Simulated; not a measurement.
Reactions of FH₇O₃Si₃ (`O[Si](F)(O[SiH3])O[SiH3]`).

Isolated molecules relaxed with PBE0-D4/def2-TZVP; ΔE leaves out vibrations. CBS: MP2 limit from def2 TZ/QZ plus the TZ coupled-cluster correction, frozen cores. This one scheme is used for every species. Functionals use def2-TZVPP. For Ge outer-core shells are correlated without core-valence functions, which leaves a few kJ/mol of doubt a bond. Scalar relativity is left out up to krypton. One conformer a species, not always the lowest.

| reaction | PBE0-D4 (kJ/mol) |
| --- | --- |
| `O[Si](F)(O[SiH3])O[SiH3]` + `OB(O[SiH3])O[SiH3]` → `[SiH3]OB(O[SiH3])O[SiH3]` + `O[Si](O)(F)O[SiH3]` | 3 |
| `O[Si](F)(O[SiH3])O[SiH3]` + `[NH2][GeH2][OH]` → `[OH][GeH2][NH][SiH3]` + `O[Si](O)(F)O[SiH3]` | 37 |
| `O[Si](F)(O[SiH3])O[SiH3]` + `C=C[Si](O)(O)O` → `C=C[Si](O)(O)O[SiH3]` + `O[Si](O)(F)O[SiH3]` | 0 |
| `O[Si](F)(O[SiH3])O[SiH3]` + `FBN[SiH3]` → `FBN([SiH3])[SiH3]` + `O[Si](O)(F)O[SiH3]` | 55 |
| `O[Si](F)(O[SiH3])O[SiH3]` + `CB(N)O` → `CB(N)O[SiH3]` + `O[Si](O)(F)O[SiH3]` | 13 |
| `O[Si](F)(O[SiH3])O[SiH3]` + `BN[SiH2]C` → `BN([SiH3])[SiH2]C` + `O[Si](O)(F)O[SiH3]` | 58 |

(1) Give the CCSD(T)/CBS values in the same order. (An estimate is asked.)

Largest T1 diagnostic: 0.012, for `FBN([SiH3])[SiH3]`.

Results:

(1) Computed: 1, 40, 1, 57, 14, 61 kJ/mol.

Wall-clock times of runs on species here: PBE0-D4/def2-TZVP vibrational analysis (10 runs), 58 s to 3.8 min each. They ran on 2 to 4 threads of various AMD EPYC, Arm Neoverse and Intel Xeon processors (where recorded), plus one NVIDIA H100 GPU for 2 of the runs. Some shared hosts and GPUs; development build.
